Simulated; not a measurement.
ClCu, charge -1, doublet (typed; the unrestricted solution is spin-contaminated), geometry from GFN2-xTB (such geometries of metal compounds can be far from the true shape) (the multiplicity is a formal guess) (a gas-phase anion, which may not be bound at this level).

The program was given this input:
Input:
```yaml
crystal:
  periodic: [false, false, false]
  atoms:
    - {symbol: Cu, position_ang: [-0.00000000, -0.00000000, -0.78939767]}
    - {symbol: Cl, position_ang: [0.00000000, 0.00000000, 1.34661955]}
basis:
  gaussian:
    orbitals: STO-3G
hamiltonian:
  xc: b3lyp
total_charge: -1
magnetization: {spin_polarized: true, initial_magnetization: 1}
```

Question: What does this run give for the <S^2>, total energy, number of basis functions?

Answer: 
The <S^2> is 2.151. The total energy is -2076.831723 Ha and the number of basis functions comes out as 27.

A gas-phase anion may not be bound at this level; its values then depend on the basis.
